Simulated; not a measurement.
The numbers below are computed, except where a source is named.
Species: Lr46+. Configuration: [Kr] 4d10 4f11.

Code: a radial shooting solver on a logarithmic mesh with Libxc functionals. Model: scalar-relativistic Kohn-Sham, SCAN, spin-polarised, spherical densities, finite nucleus; open shells are filled with parallel spins first (spin-orbit coupling, left out, can overturn this in heavy ions); meta-GGA in the generalised Kohn-Sham scheme; Fermi nuclear charge, rms radius 5.95 fm (estimated from 0.836 A^(1/3) + 0.57 fm).

Energy parts (eV):
| part | energy |
|---|---|
| total | -986141.92 |
| kinetic | 1233246.16 |
| electron-nucleus | -2448886.07 |
| Hartree | 243257.95 |
| exchange-correlation | -13759.97 |

Orbitals (lengths in bohr, moments of r in powers of bohr; <r^-3> diverges for s and p1/2):
| orbital | occ. | eigenvalue (eV) | <r^-3> | <r^4> |
|---|---|---|---|---|
| 1s down | 1 | -155807.7 | - | 1.045e-07 |
| 1s up | 1 | -155807.7 | - | 1.045e-07 |
| 2s up | 1 | -32041.12 | - | 0.00001341 |
| 2s down | 1 | -32040.76 | - | 0.00001341 |
| 2p up | 3 | -25765.40 | 78260 | 0.00001400 |
| 2p down | 3 | -25765.04 | 78260 | 0.00001400 |
| 3s up | 1 | -9743.099 | - | 0.0004662 |
| 3s down | 1 | -9738.839 | - | 0.0004655 |
| 3p up | 3 | -8034.743 | 20030 | 0.0006134 |
| 3p down | 3 | -8029.482 | 20060 | 0.0006123 |
| 3d up | 5 | -6811.622 | 1973 | 0.0004808 |
| 3d down | 5 | -6806.915 | 1976 | 0.0004795 |
| 4s up | 1 | -3893.326 | - | 0.008217 |
| 4s down | 1 | -3884.212 | - | 0.008241 |
| 4p up | 3 | -3318.367 | 5959 | 0.01163 |
| 4p down | 3 | -3310.015 | 5941 | 0.01167 |
| 4d up | 5 | -2840.500 | 563.3 | 0.01320 |
| 4d down | 5 | -2832.135 | 561.4 | 0.01327 |
| 4f up | 7 | -2388.773 | 135.9 | 0.01101 |
| 4f down | 4 | -2379.041 | 135.7 | 0.01110 |

The highest occupied level is 4f down at -2379.0 eV. Summed over all electrons, <r^2> = 2.895 bohr^2, which gives a Langevin (diamagnetic) susceptibility term of -2.29 x 10^-6 cm^3/mol. The density falls to 0.001 e/bohr^3 at r = 0.89 bohr. The electron density at the nucleus is 1.777e+07 e/bohr^3 (large components only). The spin density at the nucleus is -156.5 e/bohr^3 (1s -0.2, 2s -43.9, 3s -281.2, 4s 168.8).

Empty levels of this run are not shown, since the potential may be unsettled where no density lies.

The calculation behind this took 0.23 s of wall time on one thread (processor not recorded).
